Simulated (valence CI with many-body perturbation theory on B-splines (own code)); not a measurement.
Cn L: one-electron terms

Level of theory: valence CI with perturbative core correlation (CI+MBPT): three valence electrons over a frozen Dirac-Fock core [Kr] 4d10 4f14, a basis of 11 s, 11 p, 9 d, 7 f, 5 g, 2 h, 1 i functions for each j, with the one-electron correlation potential Σ1 (screened to all orders), the two-electron term Σ2, the three-electron term Σ3, Breit, model QED; selected single and double excitations, second order for the rest (own B-spline code, finite nucleus).

The last digits are not significant, and no measured levels were compared; by estimate large intervals hold to a few tenths of a per cent, small ones and those within an open d or f shell to about a per cent. The list stops below the first excitations out of the core. The start configuration was taken from a lighter ion of the sequence.

These are the spectroscopic orbitals of the CI (the correlating ones are not listed), shaped by the core and the other valence electrons. h is the expectation value of the core's Dirac-Fock operator, without the valence repulsion; Σ1 is computed up to l = 3 at one energy for each symmetry, that of its lowest orbital but kept below the first core excitation, so for empty shells it is not the orbital's own correlation shift; Breit and QED include the response of the core.

```csv
Orbital,h (hartree),Σ1 (cm⁻¹),Breit (cm⁻¹),QED (cm⁻¹),⟨r⟩ (bohr)
5s1/2,-94.572,-29142,26930,18988,0.4220
6s1/2,-58.657,-10395,12494,8995,0.6795
7s1/2,-40.067,-5113,6760,4989,0.9963
8s1/2,-29.127,-2958,4137,3070,1.372
5p1/2,-90.386,-30204,40796,4284,0.4244
6p1/2,-56.496,-10804,19098,2034,0.6894
7p1/2,-38.815,-5398,10335,1148,1.012
8p1/2,-28.338,-3148,6388,713,1.393
5p3/2,-80.011,-20569,16369,4270,0.4823
6p3/2,-51.368,-8282,8088,2138,0.7603
7p3/2,-35.874,-4359,5543,1239,1.096
8p3/2,-26.492,-2618,3494,783,1.492
5d3/2,-73.685,-19399,14270,-518,0.4884
6d3/2,-48.023,-8270,7273,-248,0.7778
7d3/2,-33.894,-4487,4277,-141,1.125
5d5/2,-71.913,-17610,9593,196,0.5020
6d5/2,-47.105,-7633,4866,114,0.7941
7d5/2,-33.352,-4165,2936,71.7,1.144
5f5/2,-64.273,-16565,5534,-765,0.5040
6f5/2,-43.141,-7359,2997,-405,0.8104
5f7/2,-63.765,-15685,3028,-415,0.5091
6f7/2,-42.866,-6932,1549,-217,0.8165
5g7/2,-56.55,,1683,-232,0.4932
5g9/2,-56.453,,324,-122,0.4951
```

Among the shells of the start configuration 5s2 5p1, Σ1 is largest in size for 5p1/2, where it is 0.15 % of h.

Lowest root of each symmetry, sizes in configuration state functions:

```tsv
J	Parity	Roots	Reference	Variational	Second order	Change by selected CI (cm⁻¹)	Change by second order (cm⁻¹)
1/2	even	2	48	3275	6618	-4124	-1
3/2	even	3	79	5791	15076	-2417	-1
5/2	even	2	87	5812	19919	-2957	-3
1/2	odd	1	47	1710	6315	-3825	-1
3/2	odd	2	77	4642	9345	-3340	-2
```

Timing: the calculation behind this took 83 s (wall time) on one thread of Arm Neoverse V1. The host was shared with other jobs, which can slow a run.
